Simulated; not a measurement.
Consider the isomerisation: `Cl[SiH2][SiH]1CC1` → `ClC1C[SiH2][SiH2]1`.

Gas-phase electronic energies from the program, PBE0-D4/def2-TZVP geometries. CCSD(T)/CBS adds triple-zeta CCSD(T) − MP2 to the extrapolated MP2 energy (def2 sets, frozen cores). DFT in def2-TZVPP. Each species was taken in one conformer, which may not be the lowest.

`Cl[SiH2][SiH]1CC1`:

Cartesian coordinates in Å:
```
Cl 2.264 -0.657 1.459
Si 2.040 0.129 -0.439
Si -0.243 0.323 -0.775
C -1.299 0.556 0.738
C -1.334 -0.858 0.160
H 2.699 -0.798 -1.393
H 2.753 1.430 -0.477
H -0.738 0.862 -2.064
H -0.809 0.675 1.699
H -2.204 1.146 0.643
H -0.866 -1.636 0.754
H -2.262 -1.173 -0.305
```

`ClC1C[SiH2][SiH2]1`:

Cartesian coordinates in Å:
```
Cl 0.950 -0.237 -2.188
C 0.011 -0.872 -0.791
C 0.829 -0.692 0.500
Si 0.413 1.137 0.881
Si -1.372 0.411 -0.434
H -0.235 -1.904 -1.035
H 1.873 -0.994 0.403
H 0.373 -1.307 1.286
H 1.348 2.120 0.281
H 0.230 1.460 2.322
H -1.969 1.086 -1.613
H -2.451 -0.209 0.389
```

```csv
level,ΔE (eV)
ωB97M-V,0.99
HF/def2-QZVPP,1.07
```

(1) What does CCSD(T)/CBS give? (Estimate.)

Largest T1 diagnostic among the species: 0.012.

## Answers

(1) Computed: +0.98 eV. The listed levels differ from it by 0.01, 0.09 eV.

In def2-TZVPP, CCSD(T) changes the Hartree–Fock value by −0.10 eV (the triples alone add −0.02 eV) and MP2 changes it by −0.06 eV. The D4 term adds −0.07 eV with B3LYP and −0.03 eV with PBE0; it sums over pairs of atoms, weighted by their polarisabilities, and B3LYP, whose exchange is more repulsive, gets the larger term.

B3LYP here is the variant with VWN-RPA as its local correlation; programs differ in this.

CCSD(T)/CBS has its own doubt, a few kJ/mol and more with outer-core shells, so smaller differences from it don't rank the levels.

Wall-clock times of runs on species here (12 atoms): PBE0-D4/def2-TZVPP single point (2 runs), 2.2 to 4.1 s each; B97M-V/def2-TZVPP single point, 11 s; wB97M-V/def2-TZVPP single point (2 runs), 7.5 to 15 s each; PBE0-D4/def2-TZVP relaxation (2 runs), 19 to 28 s each; CCSD(T)/def2-TZVPP single point (2 runs), 53 s to 3.2 min each; PBE0-D4/def2-TZVP vibrational analysis, 3.6 min. They ran on 4 threads of Arm Neoverse V2 or Intel Xeon 6975P-C. The hosts were shared, so the times are rough. The program was a development build.
